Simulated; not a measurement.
Species: Rf2+. Configuration: [Rn] 5f14 7s2.

Calculated with a radial shooting solver on a logarithmic mesh with Libxc functionals: Dirac Kohn-Sham, PBE, spin-unpolarised, spherical densities, finite nucleus; Fermi nuclear charge, rms radius 5.95 fm (estimated from 0.836 A^(1/3) + 0.57 fm).

Energy parts (eV):
part                       energy
total                 -1053414.55
kinetic                1397428.26
electron-nucleus      -2817548.26
Hartree                 383172.41
exchange-correlation    -16466.96

Orbitals (lengths in bohr, moments of r in powers of bohr; <r^-3> diverges for s and p1/2; r(max) is where P^2 peaks):
| orbital | occ. | eigenvalue (eV) | <r^2> | r(max) | <r> | <r^-3> | small-component weight |
|---|---|---|---|---|---|---|---|
| 1s1/2 | 2 | -157139.6 | 0.0001814 | 0.006357 | 0.01125 | - | 1.71e-01 |
| 2s1/2 | 2 | -30843.54 | 0.002613 | 0.03978 | 0.04625 | - | 4.13e-02 |
| 2p1/2 | 2 | -29934.19 | 0.001736 | 0.02712 | 0.03662 | - | 4.17e-02 |
| 2p3/2 | 4 | -22742.61 | 0.002888 | 0.03777 | 0.04863 | 55710 | 3.32e-02 |
| 3s1/2 | 2 | -8092.590 | 0.01705 | 0.1133 | 0.1214 | - | 1.44e-02 |
| 3p1/2 | 2 | -7661.043 | 0.01506 | 0.1039 | 0.1130 | - | 1.44e-02 |
| 3p3/2 | 4 | -5952.001 | 0.02105 | 0.1247 | 0.1344 | 14610 | 1.19e-02 |
| 3d3/2 | 4 | -5275.025 | 0.01555 | 0.09487 | 0.1151 | 2631 | 1.18e-02 |
| 3d5/2 | 6 | -4957.546 | 0.01710 | 0.1002 | 0.1211 | 1864 | 1.12e-02 |
| 4s1/2 | 2 | -2218.074 | 0.07726 | 0.2510 | 0.2612 | - | 5.48e-03 |
| 4p1/2 | 2 | -2013.236 | 0.07571 | 0.2457 | 0.2575 | - | 5.40e-03 |
| 4p3/2 | 4 | -1541.219 | 0.1007 | 0.2845 | 0.2977 | 4122 | 4.42e-03 |
| 4d3/2 | 4 | -1219.653 | 0.09710 | 0.2708 | 0.2903 | 715.5 | 4.20e-03 |
| 4d5/2 | 6 | -1137.976 | 0.1045 | 0.2813 | 0.3016 | 490.6 | 3.98e-03 |
| 4f5/2 | 6 | -714.3670 | 0.09257 | 0.2329 | 0.2826 | 129.6 | 3.63e-03 |
| 4f7/2 | 8 | -691.1602 | 0.09593 | 0.2374 | 0.2879 | 119.1 | 3.54e-03 |
| 5s1/2 | 2 | -538.9476 | 0.3097 | 0.5066 | 0.5261 | - | 1.96e-03 |
| 5p1/2 | 2 | -451.8632 | 0.3268 | 0.5146 | 0.5391 | - | 1.86e-03 |
| 5p3/2 | 4 | -325.4472 | 0.4351 | 0.5905 | 0.6224 | 1095 | 1.47e-03 |
| 5d3/2 | 4 | -198.2975 | 0.5147 | 0.6197 | 0.6732 | 165.6 | 1.24e-03 |
| 5d5/2 | 6 | -179.8401 | 0.5578 | 0.6428 | 0.7009 | 111.0 | 1.16e-03 |
| 5f5/2 | 6 | -37.5431 | 1.024 | 0.7354 | 0.9244 | 17.57 | 6.94e-04 |
| 5f7/2 | 8 | -34.5474 | 1.092 | 0.7511 | 0.9529 | 15.63 | 6.59e-04 |
| 6s1/2 | 2 | -95.3288 | 1.457 | 1.049 | 1.142 | - | 4.93e-04 |
| 6p1/2 | 2 | -68.1052 | 1.767 | 1.125 | 1.254 | - | 4.05e-04 |
| 6p3/2 | 4 | -47.3174 | 2.581 | 1.338 | 1.515 | 166.3 | 2.75e-04 |
| 7s1/2 | 2 | -20.2742 | 8.959 | 2.549 | 2.836 | - | 7.94e-05 |

The highest occupied level is 7s1/2 at -20.274 eV. Summed over all electrons, <r^2> = 61.37 bohr^2, which gives a Langevin (diamagnetic) susceptibility term of -48.6 x 10^-6 cm^3/mol. The electron density at the nucleus is 1.719e+07 e/bohr^3.

Time and hardware: the run behind this needed 0.26 s of wall time on one thread (processor not recorded).
